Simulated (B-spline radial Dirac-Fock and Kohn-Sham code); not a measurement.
ΔSCF core binding energies without Breit or QED terms, calculated with a radial finite-basis atomic code.

A sound run for atomic protactinium, [Rn] 5f2 6d1 7s2: The ground state converged in 12 iterations, with total energy -27274.23087 Ha, virial ratio 1.82281 and highest orbital energy -4.96 eV. ΔSCF binding energies: K (1s) 113306.5 eV, L3 (2p3/2) 16791.3 eV, M5 (3d5/2) 3453.2 eV.

A second run, with one unsound setting: The ground state converged in 9 iterations, with total energy -26672.49063 Ha, virial ratio 1.76478 and highest orbital energy 2194.64 eV. ΔSCF binding energies: K (1s) 112535.8 eV, L3 (2p3/2) 16081.3 eV, M5 (3d5/2) 2814.4 eV.

```
iter   energy (Ha)        error
   1   -26647.75808430  3.78e+00
   2   -26666.95680611  8.56e-01
   3   -26672.17118017  2.01e-01
   4   -26672.47092086  4.81e-02
   5   -26672.48585217  2.58e-02
   6   -26672.49062112  8.65e-04
   7   -26672.49062522  2.66e-05
   8   -26672.49062523  1.66e-06
   9   -26672.49062523  1.63e-07
```

Question: Which fault fits the second run best?
A. unbound anion
B. box too small
C. speed of light below Z
D. tolerance below the noise

Answer: B. The input had rmax = 1.0: rmax squeezes the outer orbitals.
